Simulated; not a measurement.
C₁₈H₁₈LaN₃O₆⁻, that is La(3-CNacac)3 with one electron more. Total charge -1; doublet. Geometry PBE-D4/def2-SVP, that of the neutral singlet; atoms count from 1.

```
atom   x (Å)   y (Å)   z (Å)
 La1  -0.004   0.003   0.000
  O2  -2.203   0.140   1.015
  C3  -2.850  -0.307   2.015
  C4  -4.285   0.129   2.181
  C5  -2.278  -1.202   2.985
  C6  -3.101  -1.638   4.066
  N7  -3.777  -1.998   4.959
  C8  -0.923  -1.681   2.927
  C9  -0.435  -2.619   4.004
 O10  -0.108  -1.354   2.007
 H11  -4.962  -0.750   2.191
 H12  -4.428   0.637   3.157
 H13  -4.565   0.809   1.357
 H14  -1.061  -3.534   4.039
 H15   0.618  -2.891   3.811
 H16  -0.525  -2.146   5.003
 O17  -0.133   2.295  -0.782
 C18   0.488   3.401  -0.682
 C19  -0.061   4.591  -1.431
 C20   1.679   3.566   0.107
 C21   2.289   4.855   0.144
 N22   2.795   5.917   0.175
 C23   2.288   2.504   0.862
 C24   3.538   2.797   1.655
 O25   1.825   1.320   0.895
 H26  -0.300   5.417  -0.731
 H27   0.697   4.994  -2.134
 H28  -0.969   4.295  -1.986
 H29   3.350   3.601   2.397
 H30   3.875   1.880   2.171
 H31   4.343   3.175   0.992
 O32  -0.928  -0.840  -2.078
 C33  -0.636  -1.630  -3.031
 C34  -1.642  -1.800  -4.143
 C35   0.599  -2.364  -3.093
 C36   0.817  -3.223  -4.212
 N37   0.999  -3.932  -5.134
 C38   1.627  -2.282  -2.091
 C39   2.884  -3.098  -2.266
 O40   1.532  -1.548  -1.056
 H41  -1.196  -1.519  -5.119
 H42  -1.944  -2.863  -4.239
 H43  -2.529  -1.173  -3.942
 H44   3.392  -2.835  -3.217
 H45   3.565  -2.920  -1.414
 H46   2.642  -4.178  -2.336
```

In the def2 sets La takes a core potential; there is no spin–orbit coupling. Single mean-field runs in def2-TZVP are fitted with def2-universal-jkfit.

Question: Estimate the Mulliken populations of the heavy atoms from the PBE0/def2-TZVP orbitals of the program.

Answer: 
```
atom  charge (e)  spin (α − β)  d electrons
 La1        1.50          0.07         0.97
  O2       -0.52          0.03            –
  C3        0.27          0.15            –
  C4       -0.38         -0.02            –
  C5       -0.04         -0.05            –
  C6       -0.26          0.01            –
  N7       -0.08         -0.02            –
  C8        0.27          0.13            –
  C9       -0.38         -0.01            –
 O10       -0.51          0.04            –
 O17       -0.51          0.04            –
 C18        0.27          0.13            –
 C19       -0.38         -0.01            –
 C20       -0.04         -0.05            –
 C21       -0.26          0.01            –
 N22       -0.08         -0.02            –
 C23        0.27          0.15            –
 C24       -0.38         -0.02            –
 O25       -0.52          0.03            –
 O32       -0.53          0.04            –
 C33        0.26          0.19            –
 C34       -0.38         -0.02            –
 C35       -0.04         -0.07            –
 C36       -0.26          0.01            –
 N37       -0.09         -0.03            –
 C38        0.26          0.19            –
 C39       -0.38         -0.02            –
 O40       -0.53          0.04            –
```
Mulliken values depend strongly on the basis.

Question: Where does the spin sit?

Answer: Summed by element: La 0.07, O 0.20, C 0.71, N -0.07, H 0.09, of 1 unpaired in all. Largest on single atoms: C33 0.19, C38 0.19, C3 0.15.

Question: And the Mayer bond orders between heavy atoms (over 0.3)?

Answer: La1–O2 0.40 (2.43 Å); La1–O10 0.38 (2.43 Å); La1–O17 0.38 (2.43 Å); La1–O25 0.40 (2.43 Å); La1–O32 0.41 (2.43 Å); La1–O40 0.41 (2.43 Å); O2–C3 1.44 (1.27 Å); C3–C4 1.03 (1.51 Å); C3–C5 1.23 (1.44 Å); C5–C6 1.01 (1.43 Å); C5–C8 1.24 (1.44 Å); C6–N7 3.07 (1.18 Å); C8–C9 1.03 (1.51 Å); C8–O10 1.44 (1.27 Å); O17–C18 1.44 (1.27 Å); C18–C19 1.03 (1.51 Å); C18–C20 1.24 (1.44 Å); C20–C21 1.01 (1.43 Å); C20–C23 1.23 (1.44 Å); C21–N22 3.07 (1.18 Å); C23–C24 1.03 (1.51 Å); C23–O25 1.44 (1.27 Å); O32–C33 1.41 (1.27 Å); C33–C34 1.03 (1.51 Å); C33–C35 1.24 (1.44 Å); C35–C36 1.01 (1.43 Å); C35–C38 1.24 (1.44 Å); C36–N37 3.07 (1.18 Å); C38–C39 1.03 (1.51 Å); C38–O40 1.41 (1.27 Å).
